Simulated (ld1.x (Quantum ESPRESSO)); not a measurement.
# PBE PAW dataset for phosphorus, scalar-relativistic all-electron reference.

phosphorus (P), PAW, made with ld1.x (Quantum ESPRESSO) 7.5 (PBE, scalar-relativistic). Core [Ne], reference 3s2 3p3. Waves: 3s (bound): rcut 1.35, rcutus 1.45 bohr; 3s channel at 2.75 Ry: rcut 1.35, rcutus 1.45 bohr; 3p (bound): rcut 1.10, rcutus 1.40 bohr; 3p channel at 2.05 Ry: rcut 1.10, rcutus 1.40 bohr. Local part: all-electron potential smoothed inside 1.05 bohr (lloc = -1). Core correction: Bessel-smoothed model core inside 0.90 bohr. Augmentation charge: BESSEL, radius 1.20 bohr.

Question: Is a potential produced?

Answer: No. ld1.x (Quantum ESPRESSO) 7.5 stopped with "new_paw_hamiltonian: negative rho": the spherical valence density built from the smooth waves and the augmentation charge turned negative at some radius.

The calculation behind this lasted 0.13 s of wall time on one thread (processor not recorded).
